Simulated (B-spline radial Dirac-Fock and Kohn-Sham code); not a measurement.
## Widths and yields of inner-shell holes in Cf³⁺

System: the Cf³⁺ ion in the configuration 1s2 2s2 2p6 3s2 3p6 3d10 4s2 4p6 4d10 4f14 5s2 5p6 5d10 5f9 6s2 6p6, inside a Watson sphere of charge -3 and radius 2.2 Å (a model of the Madelung potential; inside it an electron's potential energy is raised by 19.6 eV).

Method: a relativistic independent-particle model: LDA orbitals of the hole state, radiative multipoles to third order, Auger rates from the Coulomb interaction with a continuum orbital, Dirac-Fock energies. Computed with a radial B-spline solver.

Partial widths are in eV. Coster-Kronig decay leaves a hole in the same principal shell; its rates are the weakest part of the model, often 1.5 to 2.5 times too large and more for N holes. Holes without an open Auger channel, or with an unreliable SCF state, are not listed.

```
 hole  radiative  Auger  Coster-Kronig  total  fluorescence yield  lifetime (fs)
   1s        117   2.31              0    119               0.981        0.00552
   2s       3.41   2.33           11.4   17.2               0.198         0.0383
2p1/2       5.81   3.15           2.49   11.5               0.507         0.0575
2p3/2       4.81   4.93              0   9.73               0.494         0.0676
   3s      0.172   1.80           18.3   20.3             0.00848         0.0324
3p1/2      0.182   1.90           13.6   15.7              0.0116         0.0419
3p3/2      0.205   2.80           8.74   11.7              0.0175         0.0561
3d3/2      0.278   3.86          0.405   4.54              0.0612          0.145
3d5/2      0.255   4.16              0   4.42              0.0577          0.149
   4s     0.0113  0.559           15.3   15.8            0.000715         0.0415
4p1/2     0.0136  0.602           11.5   12.1             0.00112         0.0545
4p3/2    0.00930  0.693           8.36   9.07             0.00103         0.0726
4d3/2    0.00639  0.825           5.28   6.11             0.00105          0.108
4d5/2    0.00492  0.944           5.73   6.68            0.000736         0.0985
4f5/2   0.000220  0.629              0  0.629            0.000349           1.05
4f7/2   0.000195  0.714              0  0.714            0.000274          0.922
```
